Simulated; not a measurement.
`C[SiH2][S][Zn][F]` + `CCCF` → `C[SiH2]CCF` + `C[S][Zn][F]`  (formal exchange of groups at the Si–S bond)

Calculated with an electronic-structure code (gas phase, PBE0-D4/def2-TZVP geometries, no zero-point term in ΔE). CCSD(T)/CBS adds triple-zeta CCSD(T) − MP2 to the extrapolated MP2 energy (def2 sets, frozen cores). Functionals use def2-TZVPP. Scalar relativity is left out up to krypton. One conformer a species, not always the lowest.

| level | ΔE (kJ/mol) |
| --- | --- |
| PBE-D4 | 95.3 |
| PBE | 94.8 |

Task: What does CCSD(T)/CBS give? (Estimate.)

Result: Computed: +102.1 kJ/mol. The listed levels differ from it by -6.8, -7.3 kJ/mol.

Largest T1 diagnostic among the species: 0.015.

From BLYP to BHLYP (50 % exact exchange), in def2-TZVPP and without D4, ΔE moves by +10.9 kJ/mol. Leaving LDA and LC-ωPBE aside and taking each functional with its dispersion term where it has one, the values, not all of them listed here, spread over 14.5 kJ/mol, from BLYP-D4 to PBE-QIDH. At CCSD(T), def2-SVP lies +6.9 kJ/mol from the extrapolated value and def2-TZVPP −0.8 kJ/mol.

CCSD(T)/CBS has its own doubt, a few kJ/mol, so smaller differences from it don't rank the levels.

Wall times of runs on species here (7 to 14 atoms): BLYP-D4/def2-TZVPP single point (4 runs), 1.3 to 2.6 s each; CCSD(T)/def2-TZVPP single point (2 runs), 36 s to 4.8 min each. They ran on 4 threads of Arm Neoverse V2 or Intel Xeon Platinum 8175M. The hosts were shared, and the program was a development build.
